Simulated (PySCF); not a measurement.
C4H16Ga2N2, neutral, multiplicity 1. Atoms are numbered in the order given.

```xyz
24

Ga     1.4469     0.0000    -0.1092
Ga    -1.4469     0.0000    -0.1092
N      0.0000     1.4103     0.0618
C      0.0000     2.0803     1.3694
C      0.0000     2.4058    -1.0177
H     -0.8951     2.7180     1.4909
H      0.8951     2.7180     1.4909
H      0.0000     1.3388     2.1820
H      0.8932     3.0556    -0.9612
H     -0.8932     3.0556    -0.9612
H      0.0000     1.9062    -1.9969
H      1.9752     0.0000    -1.5835
H      2.3373     0.0000     1.1804
N      0.0000    -1.4103     0.0618
C      0.0000    -2.4058    -1.0177
C      0.0000    -2.0803     1.3694
H     -0.8932    -3.0556    -0.9612
H      0.8932    -3.0556    -0.9612
H      0.0000    -1.9062    -1.9969
H      0.8951    -2.7180     1.4909
H     -0.8951    -2.7180     1.4909
H      0.0000    -1.3388     2.1820
H     -1.9752     0.0000    -1.5835
H     -2.3373     0.0000     1.1804
```
Charge 0, spin multiplicity 1.

The structure is a stationary point at r2SCAN-D4/def2-SVP. The isomer is the one that the SMILES or the coordinates give; other isomers of the formula were not compared.

Level of theory: PBE/def2-SVP run with PySCF.

ESP charges are fitted to the potential on shells at 1.4 to 2.0 van der Waals radii. Atomic charges (e):

| atom | meta-Löwdin | ESP fit | Mulliken | IAO |
|---|---|---|---|---|
| Ga1 | 0.21 | 0.16 | 0.27 | 0.39 |
| Ga2 | 0.21 | 0.16 | 0.27 | 0.39 |
| N3 | -0.27 | 0.29 | -0.56 | -0.36 |
| C4 | -0.19 | -0.36 | 0.12 | -0.29 |
| C5 | -0.19 | -0.34 | 0.12 | -0.29 |
| H6 | 0.10 | 0.10 | 0.03 | 0.13 |
| H7 | 0.10 | 0.10 | 0.03 | 0.13 |
| H8 | 0.11 | 0.10 | 0.05 | 0.14 |
| H9 | 0.09 | 0.10 | 0.03 | 0.13 |
| H10 | 0.09 | 0.10 | 0.03 | 0.13 |
| H11 | 0.11 | 0.09 | 0.06 | 0.15 |
| H12 | -0.08 | -0.17 | -0.08 | -0.13 |
| H13 | -0.08 | -0.17 | -0.09 | -0.13 |
| N14 | -0.27 | 0.29 | -0.56 | -0.36 |
| C15 | -0.19 | -0.34 | 0.12 | -0.29 |
| C16 | -0.19 | -0.36 | 0.12 | -0.29 |
| H17 | 0.09 | 0.10 | 0.03 | 0.13 |
| H18 | 0.09 | 0.10 | 0.03 | 0.13 |
| H19 | 0.11 | 0.09 | 0.06 | 0.15 |
| H20 | 0.10 | 0.10 | 0.03 | 0.13 |
| H21 | 0.10 | 0.10 | 0.03 | 0.13 |
| H22 | 0.11 | 0.10 | 0.05 | 0.14 |
| H23 | -0.08 | -0.17 | -0.08 | -0.13 |
| H24 | -0.08 | -0.17 | -0.09 | -0.13 |
